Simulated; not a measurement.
The gradient vanishes at this geometry of O2Ti.

```xyz
3

Ti     0.0000     0.0000    -1.5430
O      0.0000     0.0000     0.1336
O      0.0000     0.0000     1.4094
```
Charge 0, spin multiplicity 1.

Q: A frequency calculation with PBE/def2-TZVP, restricted follows. What does it show?

A: Minimum. Modes (cm⁻¹): 283, 283, 650, 1330. Another start of this set ends 145.4 kcal/mol lower at this level (a bent chain O–Ti–O; C2v). The multiplicity was held at 1; other spin states were not compared, and one may lie lower.
